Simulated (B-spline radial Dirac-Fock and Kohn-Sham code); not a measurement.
## How the binding energies of Rf³⁵⁺ add up

System: rutherfordium as Rf³⁵⁺ in the configuration 1s2 2s2 2p6 3s2 3p6 3d10 4s2 4p6 4d10 4f14 5s2 5p6 5d1 (predicted ground configuration); nuclear rms radius 5.9532 fm (A = 267).

These are calculated numbers from an atomic code on a B-spline grid; the model is ΔSCF Dirac-Fock with Breit, self-energy and vacuum polarisation, finite nucleus, configuration average. Electron correlation is not included. Energies are counted from the vacuum level.

All terms are in eV, carry their sign (relaxation lowers the binding energy) and add up to the binding energy; ⟨r⟩ is the mean radius of the orbital in the initial state.

| subshell | −ε (Koopmans) | relaxation | Breit | QED | binding energy | ⟨r⟩ (bohr) |
| --- | --- | --- | --- | --- | --- | --- |
| 1s | 159203.7 | -100.37 | -745.79 | -399.78 | 157957.8 | 0.011 |
| 2s | 32359.6 | -52.91 | -99.77 | -72.07 | 32134.9 | 0.046 |
| 2p1/2 | 31367.3 | -59.82 | -165.27 | -10.74 | 31131.5 | 0.037 |
| 2p3/2 | 24168.6 | -50.70 | -78.37 | -10.42 | 24029.1 | 0.049 |
| 3s | 9394.9 | -24.44 | -21.31 | -16.78 | 9332.4 | 0.121 |
| 3p1/2 | 8937.9 | -26.33 | -35.25 | -3.01 | 8873.3 | 0.113 |
| 3p3/2 | 7208.0 | -21.70 | -15.86 | -2.98 | 7167.4 | 0.134 |
| 3d3/2 | 6508.8 | -25.61 | -15.03 | 1.03 | 6469.2 | 0.115 |
| 3d5/2 | 6189.2 | -24.18 | -10.16 | 0.29 | 6155.2 | 0.121 |
| 4s | 3386.0 | -6.73 | -5.76 | -4.72 | 3368.8 | 0.259 |
| 4p1/2 | 3169.5 | -7.04 | -9.40 | -0.74 | 3152.3 | 0.256 |
| 4p3/2 | 2678.8 | -5.17 | -3.84 | -0.78 | 2669.0 | 0.293 |
| 4d3/2 | 2340.8 | -5.73 | -3.28 | 0.32 | 2332.1 | 0.286 |
| 4d5/2 | 2254.5 | -5.22 | -2.00 | 0.13 | 2247.4 | 0.296 |
| 4f5/2 | 1815.5 | -6.35 | -0.89 | 0.34 | 1808.6 | 0.275 |
| 4f7/2 | 1790.8 | -6.06 | -0.30 | 0.25 | 1784.7 | 0.280 |
| 5s | 1556.3 | -0.89 | -1.90 | -1.50 | 1552.0 | 0.499 |
| 5p1/2 | 1453.0 | -0.95 | -2.93 | -0.22 | 1449.0 | 0.506 |
| 5p3/2 | 1296.3 | -0.66 | -1.21 | -0.24 | 1294.2 | 0.564 |
| 5d | 1137.4 | -0.57 | -0.73 | 0.07 | 1136.1 | 0.595 |

For the deepest level, K (1s), the Breit terms make up -0.472 % of the binding energy, QED -0.253 % and orbital relaxation -0.064 %.
